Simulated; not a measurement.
Tuning the range parameter of LC-ωPBE so that −HOMO meets the ionisation energy; basis def2-SVP. System: cis-ZrF2(guanMe)2 (C₁₀H₂₄F₂N₆Zr). Total charge 0; singlet. Geometry: PBE-D4/def2-SVP. The ionised state is a doublet.

Geometry of the singlet:

```xyz
43

Zr   -1.5166    0.9543    0.5718
F    -1.8099    2.2045    2.0432
F    -3.3496    1.0428   -0.0966
N    -0.0162   -0.3395    1.6566
C     1.4180   -0.2870    1.8292
C    -0.7118   -1.4759    1.4667
N    -0.3017   -2.7188    1.9129
C     0.4425   -2.8746    3.1485
C    -0.6239   -3.9332    1.1887
N    -1.8539   -1.2556    0.7827
C    -3.0423   -2.0751    0.8894
H     1.9399   -1.1472    1.3488
H     1.7346   -0.2635    2.8978
H     1.7991    0.6467    1.3661
H     0.4259   -1.9285    3.7180
H    -0.0352   -3.6576    3.7789
H     1.5032   -3.1728    2.9828
H    -0.9863   -3.6823    0.1759
H    -1.3966   -4.5533    1.6984
H     0.2912   -4.5565    1.0770
H    -3.9325   -1.4314    0.7409
H    -3.0972   -2.8753    0.1155
H    -3.1343   -2.5692    1.8837
N     0.0909    2.3648   -0.1142
C     0.3579    3.7658    0.1328
C     0.2747    1.7512   -1.3017
N     1.1960    2.1558   -2.2503
C     2.4508    2.7794   -1.8769
C     0.9379    2.0093   -3.6705
N    -0.5433    0.6926   -1.4490
C    -0.2458   -0.4516   -2.2807
H     0.2494    4.3908   -0.7831
H     1.3765    3.9548    0.5439
H    -0.3616    4.1367    0.8902
H     2.6345    2.6379   -0.7970
H     3.2876    2.2973   -2.4297
H     2.4799    3.8703   -2.1016
H    -0.1215    1.7434   -3.8336
H     1.5784    1.2347   -4.1512
H     1.1281    2.9757   -4.1888
H    -0.6701   -1.3594   -1.8038
H    -0.6960   -0.3879   -3.2985
H     0.8495   -0.6127   -2.4132
```

In the def2 sets Zr takes a core potential; there is no spin–orbit coupling. Single mean-field runs in def2-SVP are fitted with def2-universal-jkfit.

| ω (1/bohr) | HOMO (eV) | LUMO (eV) | vertical IE (eV) | HOMO + IE (eV) |
| --- | --- | --- | --- | --- |
| 0.1 | -6.13 | 0.30 | 6.90 | 0.77 |
| 0.2 | -7.20 | 1.21 | 7.25 | 0.05 |
| 0.3 | -7.96 | 1.76 | 7.63 | -0.33 |

Task: Estimate the row for 0.15 bohr⁻¹.

Result: 
| ω (1/bohr) | HOMO (eV) | LUMO (eV) | vertical IE (eV) | HOMO + IE (eV) |
| --- | --- | --- | --- | --- |
| 0.15 | -6.71 | 0.81 | 7.06 | 0.35 |

Task: Where does the tuning condition hold?

Result: Near ω = 0.21 bohr⁻¹, by linear interpolation.

Time and hardware: 8 timed runs behind this (inputs of 43 atoms) took 7.5 to 19 s of wall time each (median 11 s), on one NVIDIA H100 GPU, with 2 threads of AMD EPYC 7R13. Launch command: `dft run in.yaml --threads 2 --pin off --events-out ev --progress --plain --max-ram 32768MiB --backend cuda --devices 0, --max-vram 18GiB`. The hosts and some GPUs were shared, and the program was a development build.
